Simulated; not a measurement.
The nobelium ion No72+, configuration [Ar] 3d10 4s2. All-electron calculation, Dirac Kohn-Sham, BLYP, spin-unpolarised, spherical densities, finite nucleus; Fermi nuclear charge, rms radius 5.9 fm (estimated from 0.836 A^(1/3) + 0.57 fm). Program: a radial shooting solver on a logarithmic mesh with Libxc functionals.

Spin-orbit splittings of the eigenvalues, e(l+1/2) - e(l-1/2), with zeta = 2 splitting/(2l+1) and mean radii in bohr:

shell  occ.  splitting (eV)  zeta (eV)  <r> j=l-1/2  <r> j=l+1/2
2p        6            6523       4349      0.03794      0.04956
3p        6            1612       1075       0.1145       0.1339
3d       10               ?          ?       0.1144       0.1199

Estimate the 3d splitting.

Answer. 311.6 eV (zeta = 124.6 eV).

The run behind this took 0.07 s of wall time on one thread (processor not recorded).
